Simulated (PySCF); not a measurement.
BrHSeZn. Atoms are numbered in the order given.

```xyz
4

Zn    -0.0081     0.0153     0.0000
Br     0.0038     2.2702     0.0000
Se    -0.0390    -2.2825     0.0000
H      1.4392    -2.3116     0.0000
```
Charge 0, spin multiplicity 1.

The structure is a stationary point at B3LYP-D3(BJ)/def2-SVP. The structure was generated by enumeration; whether it is a known compound was not checked. The values are those of a single conformer.

These are PBE/def2-TZVPD in PySCF values and carry that method's errors.

ESP charges are fitted to the potential on shells at 1.4 to 2.0 van der Waals radii. Atomic charges (e):

```tsv
atom	ESP fit	meta-Löwdin	IAO
Zn1	0.44	1.08	1.18
Br2	-0.27	-0.60	-0.65
Se3	-0.26	-0.56	-0.60
H4	0.09	0.08	0.07
```
